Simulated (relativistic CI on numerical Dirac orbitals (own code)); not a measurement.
What each ingredient does to the levels of Fr LXXII

Base calculation: Dirac-Coulomb-Breit CI, orbitals from a KLI potential per configuration, model QED, unscaled Slater integrals.

CI space (outside the closed core [Ne]): 3s²3p⁴, 3s²3p³3d, 3s3p⁵, 3p⁶, 3s3p⁴3d, 3s3p³3d², 3p⁵3d, 3s²3p²3d4p, 3s²3p³4s, 3s3p³3d4s, 3p⁵4s, 3s²3p³4p, 3p⁵4p, 3s²3p³4d, 3s²3p³4f, 3s3p⁴4s, 3p⁴3d4p, 3s3p⁴4p, 3s3p⁴4d, 3s3p⁴4f, 3s²3p³5s, 3s²3p³5p, 3s²3p²4s4p, 3s²3p³5d, 3s²3p³5f, 3s²3p³5g, 3s3p³4s², 3s3p⁴5s, 3s²3p²3d², 3s²3p3d³, 3s3p²3d³, 3s²3p3d²4s, 3s²3p3d²4p, 3s²3p3d²4d, 3p⁴3d², 3p³3d³, 3p³3d²4s, 3p³3d²4p, 3p³3d²4d, 3s²3p²3d4s, 3s3p²3d²4s, 3s²3p3d4s², 3s²3p3d4s4p, 3s²3p3d4s4d, 3p⁴3d4s, 3p³3d4s², 3p³3d4s4p, 3p³3d4s4d, 3s²3p²4s², 3s3p²3d4s², 3s²3p4s²4p, 3s²3p4s²4d, 3s²3p²4p², 3s²3p3d4p², 3s3p²3d4p², 3s²3p4s4p², 3s²3p4p³, 3s²3p4p²4d, 3s3p³4s4p, 3s3p²3d4s4p, 3s3p²4s²4p, 3s3p²4s4p², 3s3p²4s4p4d. Double excitations out of closed p, d and f shells are left out; levels of such configurations are missing from the list, as are those of other unlisted configurations, and high levels can miss mixing partners. These lack a partner that the ground configuration has and come out too high: 3s²3p³4f, 3s3p⁴4p, 3s3p⁴4d, 3s3p⁴4f, 3s²3p³5s.

Variants: (1) P86 correlation estimate. Shifts of the energy above 3s²3p⁴ ³P2, in eV, for the lowest level and the first level of each name with at least 55 % of one term (blank where a level changes its place among those of its configuration and J or its character, or is not in the variant):

| Level | Base | Δ(1) |
| --- | --- | --- |
| 3s²3p⁴ ³P2 | 0.00 | 0.00 |
| 3s²3p⁴ ¹S0 | 24.79 | 0.00 |
| 3s²3p³3d ³P°0 | 301.02 | +0.42 |
| 3s²3p²3d² ³P0 | 624.46 | +0.73 |
| 3s²3p⁴ ³P1 | 770.66 | 0.00 |
| 3s²3p⁴ ¹D2 | 781.89 | 0.00 |
| 3s3p⁵ ³P°2 | 1010.09 | +0.23 |
| 3s²3p³3d ³G°5 | 1235.80 | +0.42 |
| 3s²3p³3d ¹S°0 | 1241.01 | +0.42 |
| 3s3p⁴3d ³P0 | 1330.59 | +0.63 |

At this charge energies of transitions that change n are usually good to better than 1 %, and those within a shell (Δn = 0) to a few per cent.

Ionisation energy from the two ground configurations alone: base 8802.21 eV; P86 correlation estimate 8804.33 eV. The NIST ASD value (theoretical) is 8800 eV.

LS names give the leading component of a level, which can be under half, so a name can repeat, a term be missing and a line seem to break the LS rules.

Cost: two timed runs behind this took 16 s of wall time each, on one thread of Arm Neoverse V1. The hosts were shared with other jobs.
